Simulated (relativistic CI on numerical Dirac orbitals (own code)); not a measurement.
# Forbidden lines of No⁷³⁺

These numbers are calculated, not measured: Dirac-Coulomb-Breit CI, orbitals from a KLI potential per configuration, a model potential for QED, unscaled Slater integrals (own radial code, finite nucleus).

Configurations in the expansion (outside the closed core [Ar]): 3d10 4s, 3d10 4p, 3d10 4d, 3d10 4f, 3d10 5s, 3d10 5p, 3d10 5d, 3d10 5f, 3d10 5g, 3d9 4p2, 3d9 4s2, 3d8 4s 4p2, 3d10 6s, 3d9 4p 4d, 3d10 6p, 3d9 4s 4p, 3d10 6d, 3d9 4p 4f, 3d8 4s 4d2, 3d10 6f, 3d9 4d2, 3d8 4s 4f2, 3d9 4d 4f, 3d10 7s, 3d9 4s 4d, 3d9 4f2, 3d9 4s 4f, 3d10 8s, 3d8 4s2 4p, 3d9 4s 5s, 3d8 4s2 4d, 3d9 4s 5p, 3d8 4s2 4f, 3d8 4s 4p 4d, 3d9 4s 5d, 3d9 4s 5f. Levels of other configurations are missing.

| λ vac (nm) | Lower | Upper | Type | A (s⁻¹) | gf | Branching (%) |
| --- | --- | --- | --- | --- | --- | --- |
| 0.26129 | 3d10 4s 2S_1/2 [1] | 3d9 4s 4d 2D_3/2 [139] | E2 | 8.16e+10 | 3.34e-04 | 3.3 |
| 0.26193 | 3d10 4p 2P°_1/2 [2] | 3d9 4p 4d 4F°_5/2 [182] | E2 | 6.23e+10 | 3.84e-04 | 3.3 |
| 0.26204 | 3d10 4s 2S_1/2 [1] | 3d9 4s 4d 4D_5/2 [134] | E2 | 7.34e+10 | 4.53e-04 | 5.2 |
| 0.26293 | 3d10 4s 2S_1/2 [1] | 3d9 4s 4f 2D°_5/2 [124] | M2 | 2.82e+10 | 1.75e-04 | 5.3 |
| 0.26305 | 3d10 4p 2P°_1/2 [2] | 3d9 4p 4f 2F_5/2 [171] | M2 | 2.89e+10 | 1.80e-04 | 5.3 |
| 0.27845 | 3d10 4d 2D_5/2 [5] | 3d9 4d2 2D_5/2 [366] | E2 | 6.69e+10 | 4.67e-04 | 2.2 |
| 0.27905 | 3d10 4d 2D_5/2 [5] | 3d9 4d2 2P_3/2 [365] | E2 | 3.73e+11 | 1.74e-03 | 11.2 |
| 0.27909 | 3d10 4d 2D_5/2 [5] | 3d9 4d2 4F_9/2 [364] | E2 | 9.27e+10 | 1.08e-03 | 2.8 |
| 0.27925 | 3d10 4s 2S_1/2 [1] | 3d9 4s 4d 2D_5/2 [76] | E2 | 7.63e+10 | 5.35e-04 | 3.9 |
| 0.27928 | 3d10 4s 2S_1/2 [1] | 3d9 4s 4d 2P_3/2 [75] | E2 | 2.50e+11 | 1.17e-03 | 11.3 |
| 0.27944 | 3d10 4d 2D_5/2 [5] | 3d9 4d2 2F_7/2 [362] | E2 | 8.67e+10 | 8.12e-04 | 2.6 |
| 0.27973 | 3d10 4d 2D_5/2 [5] | 3d9 4d2 2G_9/2 [359] | E2 | 1.51e+11 | 1.78e-03 | 4.1 |
| 0.27977 | 3d10 4p 2P°_1/2 [2] | 3d9 4p 4d 2F°_5/2 [102] | E2 | 2.89e+11 | 2.04e-03 | 18.7 |
| 0.27983 | 3d10 4p 2P°_1/2 [2] | 3d9 4p 4d 2P°_3/2 [100] | E2 | 2.94e+11 | 1.38e-03 | 12.4 |
| 0.27994 | 3d10 4s 2S_1/2 [1] | 3d9 4s 4d 2D_5/2 [73] | E2 | 2.25e+11 | 1.58e-03 | 13.9 |
| 0.28830 | 3d10 4p 2P°_1/2 [2] | 3d9 4p 4d 4F°_5/2 [82] | E2 | 4.46e+10 | 3.34e-04 | 20.9 |
| 0.34090 | 3d10 4f 2F°_7/2 [7] | 3d9 4s 4f 2G°_7/2 [203] | E2 | 3.26e+10 | 4.54e-04 | 3.1 |
| 0.34107 | 3d10 4f 2F°_7/2 [7] | 3d9 4s 4f 2F°_5/2 [202] | E2 | 3.83e+10 | 4.01e-04 | 2.7 |
| 0.34116 | 3d10 4f 2F°_5/2 [6] | 3d9 4s 4f 4G°_7/2 [193] | E2 | 4.49e+10 | 6.26e-04 | 5.0 |
| 0.34131 | 3d10 4s 2S_1/2 [1] | 3d9 4s2 2D_3/2 [22] | E2 | 6.32e+10 | 4.41e-04 | 36.6 |
| 0.34145 | 3d10 4f 2F°_7/2 [7] | 3d9 4s 4f 2G°_9/2 [201] | E2 | 5.00e+10 | 8.75e-04 | 8.6 |
| 0.34195 | 3d10 4f 2F°_5/2 [6] | 3d9 4s 4f 2D°_5/2 [191] | E2 | 3.25e+10 | 3.42e-04 | 3.6 |
| 0.34228 | 3d10 4f 2F°_5/2 [6] | 3d9 4s 4f 2H°_9/2 [189] | E2 | 4.90e+10 | 8.61e-04 | 5.8 |
| 0.34230 | 3d10 4f 2F°_7/2 [7] | 3d9 4s 4f 2H°_11/2 [196] | E2 | 5.05e+10 | 1.06e-03 | 9.9 |
| 0.34238 | 3d10 4p 2P°_1/2 [2] | 3d9 4s 4p 2F°_5/2 [27] | E2 | 5.12e+10 | 5.40e-04 | 46.9 |
| 0.34256 | 3d10 4d 2D_5/2 [5] | 3d9 4s 4d 2G_9/2 [131] | E2 | 5.15e+10 | 9.05e-04 | 3.8 |
| 0.34279 | 3d10 4p 2P°_3/2 [3] | 3d9 4s 4p 4D°_5/2 [63] | E2 | 2.38e+10 | 2.51e-04 | 16.7 |
| 0.34307 | 3d10 4p 2P°_3/2 [3] | 3d9 4s 4p 2F°_7/2 [62] | E2 | 5.16e+10 | 7.28e-04 | 81.5 |
| 0.37198 | 3d10 4d 2D_5/2 [5] | 3d9 4s 4d 2F_7/2 [77] | E2 | 3.93e+10 | 6.52e-04 | 2.2 |
| 0.37214 | 3d10 4f 2F°_7/2 [7] | 3d9 4s 4f 2G°_9/2 [135] | E2 | 4.44e+10 | 9.21e-04 | 7.2 |
| 0.37270 | 3d10 4s 2S_1/2 [1] | 3d9 4s2 2D_5/2 [17] | E2 | 5.32e+10 | 6.65e-04 | 96.4 |
| 0.37282 | 3d10 4f 2F°_5/2 [6] | 3d9 4s 4f 2G°_7/2 [122] | E2 | 6.18e+10 | 1.03e-03 | 6.5 |
| 0.37286 | 3d10 4d 2D_5/2 [5] | 3d9 4s 4d 2G_9/2 [74] | E2 | 3.53e+10 | 7.35e-04 | 2.0 |
| 0.37292 | 3d10 4f 2F°_5/2 [6] | 3d9 4s 4f 2F°_5/2 [121] | E2 | 6.14e+10 | 7.68e-04 | 6.4 |
| 0.37293 | 3d10 4f 2F°_7/2 [7] | 3d9 4s 4f 2F°_7/2 [130] | E2 | 4.47e+10 | 7.46e-04 | 8.5 |
| 0.37346 | 3d10 4f 2F°_7/2 [7] | 3d9 4s 4f 2H°_11/2 [125] | E2 | 5.97e+10 | 1.50e-03 | 10.1 |
| 0.37346 | 3d10 4f 2F°_5/2 [6] | 3d9 4s 4f 2D°_3/2 [118] | E2 | 5.47e+10 | 4.57e-04 | 4.7 |
| 0.37351 | 3d10 4d 2D_5/2 [5] | 3d9 4s 4d 2D_5/2 [73] | E2 | 4.57e+10 | 5.74e-04 | 2.8 |
| 0.37366 | 3d10 4d 2D_5/2 [5] | 3d9 4s 4d 4F_9/2 [72] | E2 | 2.80e+10 | 5.85e-04 | 2.1 |
| 0.37371 | 3d10 4p 2P°_1/2 [2] | 3d9 4s 4p 2P°_3/2 [21] | E2 | 6.22e+10 | 5.21e-04 | 49.3 |
| 0.37387 | 3d10 4p 2P°_1/2 [2] | 3d9 4s 4p 2F°_5/2 [20] | E2 | 4.65e+10 | 5.85e-04 | 48.8 |
| 0.37398 | 3d10 4f 2F°_7/2 [7] | 3d9 4s 4f 2D°_5/2 [124] | E2 | 3.32e+10 | 4.18e-04 | 6.2 |
| 0.37402 | 3d10 4f 2F°_5/2 [6] | 3d9 4s 4f 2H°_9/2 [116] | E2 | 4.93e+10 | 1.03e-03 | 4.7 |
| 0.37440 | 3d10 4p 2P°_3/2 [3] | 3d9 4s 4p 4D°_7/2 [37] | E2 | 2.66e+10 | 4.47e-04 | 36.4 |
| 0.37455 | 3d10 4p 2P°_3/2 [3] | 3d9 4s 4p 2D°_5/2 [35] | E2 | 3.26e+10 | 4.11e-04 | 12.9 |

Terms are leading LS components. Brackets give the number of a level in order of energy, since labels repeat. The list gives strong lines, with weight on those to low levels, among the lowest 400 of 3396 levels, so that lines to higher ones, which can be the strongest, are missing. Levels whose partners in the same complex of configurations lie outside the list can be far off, and so can their lines. Rates are taken at the computed energies, electric ones in the length gauge.

At this charge energies of transitions that change n are usually good to better than 1 %, and those within a shell (Δn = 0) to a few per cent.

LS names give the leading component of a level, which can be under half, so a name can repeat, a term be missing and a line seem to break the LS rules.

Cost: the run behind this took 4.6 s of wall time on one thread (processor not recorded).
